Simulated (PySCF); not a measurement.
Isomers of C5H9NO. The calculation used TDDFT PBE0/def2-SVPD, vertical, gas phase, core orbitals frozen in the response in PySCF 2.14.0, density-fitted response routines. Geometries: PBE0-D3(BJ)/def2-SVP; one conformer of each isolated species. Triplets are in the Tamm–Dancoff approximation.

A. `C=C(CC)C(N)=O`
B. `C=CC(=O)N(C)C`
C. `CN(C)/C=C/C=O`
D. `C/N=C/C1COC1`

Lowest singlet levels (six at most, fewer where fewer were computed) with oscillator strengths:

1. 245 nm (f 0.001); 210 nm (f 0.000); 179 nm (f 0.003); 176 nm (f 0.207); 171 nm (f 0.020); 169 nm (f 0.118)
2. 273 nm (f 0.000); 246 nm (f 0.094); 195 nm (f 0.384); 194 nm (f 0.039); 179 nm (f 0.008); 170 nm (f 0.003); T1 3.80 eV
3. 317 nm (f 0.000); 258 nm (f 0.479); 225 nm (f 0.028); 201 nm (f 0.005); 195 nm (f 0.011); 183 nm (f 0.004); T1 3.03 eV
4. 268 nm (f 0.002); 211 nm (f 0.028); 199 nm (f 0.243); 178 nm (f 0.023); 176 nm (f 0.003); 174 nm (f 0.001)

Task: Which spectrum belongs to which structure?

Result: 1 = D, 2 = B, 3 = C, 4 = A.
- A: S1 at 4.62 eV, HOMO→LUMO (91%); Löwdin shares by element: HOMO oxygen 62%, carbon 18% or more, nitrogen 7%; LUMO carbon 64% or more, oxygen 13% (atoms not listed hold the other 23%); HOMO -7.45 and LUMO -1.11 eV.
- B: S1 at 4.54 eV, HOMO-1→LUMO (97%); Löwdin shares by element: HOMO nitrogen 43%, oxygen 24%, carbon 13% or more (atoms not listed hold the other 20%); LUMO carbon 68% or more, oxygen 10% (atoms not listed hold the other 23%); HOMO -7.01 and LUMO -1.12 eV.
- C: S1 at 3.91 eV, HOMO-1→LUMO (97%); Löwdin shares by element: HOMO carbon 40% or more, nitrogen 24%, oxygen 14% (atoms not listed hold the other 22%); LUMO carbon 46% or more, oxygen 17%, nitrogen 13% (atoms not listed hold the other 25%); HOMO -6.19 and LUMO -0.93 eV.
- D: S1 at 5.06 eV, HOMO→LUMO (62%), HOMO-1→LUMO (36%); Löwdin shares by element: HOMO nitrogen 35%, oxygen 21%, carbon 15% or more (atoms not listed hold the other 29%); LUMO carbon 37% or more, nitrogen 34%, hydrogen 6% or more (atoms not listed hold the other 22%); HOMO -7.42 and LUMO -0.42 eV; point group Cs, 1 of its 6 listed states under f = 0.0005.
A and B have S1 within 0.09 eV of each other; their strongest listed levels stand at 6.24 eV (f 0.243) and 6.36 eV (f 0.384).

Run times: 4 timed runs behind this (TDDFT PBE0/def2-SVPD; inputs of 16 atoms) took 48 s to 3.9 min of wall time each, on one thread (processor not recorded).
